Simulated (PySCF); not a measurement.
Isomers of C6H5NOS, one GFN2-xTB conformer each. Single-point energies are computed at PBE0/pcSseg-1 (PySCF, gas phase, no added dispersion term), electronic only.

**Question.** Rank them by PBE0/pcSseg-1 energy, lowest first (kcal/mol).
A. `[CH:1]#[C:2][C@@H:3]1[CH2:4][C@@H:5]([C:6]#[N:7])[S@:8]1=[O:9]` with C2–C3–C4–C5 -142°, C3–C4–C5–C6 -91°, C4–C5–S8–O9 -124°, C2–C3–S8–C5 140°
B. `[OH:1][c:2]1[cH:3][nH:4][c:5]2[cH:6][cH:7][s:8][c:9]12` with H–O1–C2–C3 180°
C. `[O:1]=[S:2]=[N:3][c:4]1[cH:5][cH:6][cH:7][cH:8][cH:9]1` with S2–N3–C4–C5 179°
D. `[CH:1]#[C:2][c:3]1[cH:4][c:5]([O:6][CH3:7])[s:8][n:9]1` with C4–C5–O6–C7 0°
E. `[OH:1][c:2]1[cH:3][c:4]2[nH:5][cH:6][cH:7][c:8]2[s:9]1` with H–O1–C2–C3 0°

**Answer.** E (0.0), B (0.9), C (18.2), D (55.5), A (91.1).

As drawn, the lowest has an aromatic ring, an O–H bond and an N–H bond, which the highest lacks; the highest has a four-membered ring, a C≡N group and a C≡C bond, which the lowest lacks. Neighbours under 2.5 kcal/mol apart (Oc1cc2[nH]ccc2s1 and Oc1c[nH]c2ccsc12) can change places with a better method, another conformer or zero-point energy. GFN2-xTB itself gives, in the same order: 0.0, 0.2, 11.5, 46.0, 79.6. Both levels put the same isomer lowest; measured from each level's own lowest isomer, the values differ by up to 11.5 kcal/mol (C#C[C@@H]1C[C@@H](C#N)[S@]1=O: 79.6 against 91.1).

**Question.** Which frontier levels, dipoles and rotational constants go with these structures?

**Answer.** 
| SMILES | HOMO (eV, PBE0/pcSseg-1) | LUMO (eV) | dipole (D) | A, B, C (MHz) |
| --- | --- | --- | --- | --- |
| Oc1cc2[nH]ccc2s1 | -5.38 | 0.29 | 3.74 | 3610, 1145, 869.3 |
| Oc1c[nH]c2ccsc12 | -5.55 | -0.25 | 2.07 | 2522, 1443, 917.7 |
| O=S=Nc1ccccc1 | -7.17 | -2.83 | 2.31 | 4118, 858.9, 710.7 |
| C#Cc1cc(OC)sn1 | -6.93 | -1.14 | 4.12 | 2678, 976.8, 719.0 |
| C#C[C@@H]1C[C@@H](C#N)[S@]1=O | -7.43 | -1.15 | 5.67 | 2695, 1035, 855.0 |

**Question.** As an exercise, what shares would exp(−E/RT) give at 500 K from these electronic energies alone (no entropy, no degeneracies)?

**Answer.** RT = 0.994 kcal/mol: Oc1cc2[nH]ccc2s1 71.3 %, Oc1c[nH]c2ccsc12 28.7 %, O=S=Nc1ccccc1 under 0.1 %, C#Cc1cc(OC)sn1 under 0.1 %, C#C[C@@H]1C[C@@H](C#N)[S@]1=O under 0.1 %.

Run times: 5 timed runs behind this (PBE0/pcSseg-1 NMR shielding; inputs of 14 atoms) needed 23 to 34 s of wall time each (median 25 s), on one thread of Arm Neoverse V1 or Intel Xeon Platinum 8259CL (where recorded). Some hosts were shared with other jobs, which can slow a run.
